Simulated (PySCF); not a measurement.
Intended: IIn, triplet, at a GFN2-xTB geometry (such geometries of metal compounds can be far from the true shape) (the spin is typed, not shown lowest) (core potentials on I, In), PySCF with CAMB3LYP/def2-SVP.

PySCF was given this input:
```python
from pyscf import gto, scf, dft

mol = gto.M(
    atom='''
In   -0.00000000   -0.00000000   -1.50442166
I     0.00000000    0.00000000    1.39088041
''',
    basis='def2-svp',
    ecp={'I': 'def2-svp', 'In': 'def2-svp'},
    spin=2,
    verbose=4,
    charge=1,
)

mf = dft.UKS(mol)
mf.xc = 'camb3lyp'
mf.kernel()
```

It wrote (shortened):

```
Traceback (most recent call last):
  File "input.py", line 3, in <module>
  File "site-packages/pyscf/gto/mole.py", line 119, in M
  File "site-packages/pyscf/gto/mole.py", line 2604, in build
  File "site-packages/pyscf/gto/mole.py", line 2392, in nelec
RuntimeError: Electron number 45 and spin 2 are not consistent
Note mol.spin = 2S = Nalpha - Nbeta, not 2S+1
```

### Question
Diagnose this run.

### Answer
The charge was typed as 1. The program stops before any SCF cycle: `RuntimeError: Electron number 45 and spin 2 are not consistent`. Mend: charge=0.
```diff
     spin=2,
-    charge=1,
 )
```
The mended run converges to -487.72502 Eh.
